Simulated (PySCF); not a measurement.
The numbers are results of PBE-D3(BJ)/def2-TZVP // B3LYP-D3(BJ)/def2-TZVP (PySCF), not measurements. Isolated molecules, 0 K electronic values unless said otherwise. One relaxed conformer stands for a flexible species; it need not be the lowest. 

Reference species (SMILES): `CCC(C)C` (C–C–C–C torsion 63°) (neutral, multiplicity 1).

```json
{
  "HOMO": "-7.43 eV",
  "HOMO–LUMO gap": "7.84 eV"
}
```

Changed species: `CCCCC` (C–C–C–C torsion -180°, C–C–C–C torsion 180°).

Question: What does the change do to the HOMO and HOMO–LUMO gap?

Answer: the HOMO falls by 0.10 eV, to -7.53 eV; the HOMO–LUMO gap goes up by 0.14 eV, to 7.98 eV.
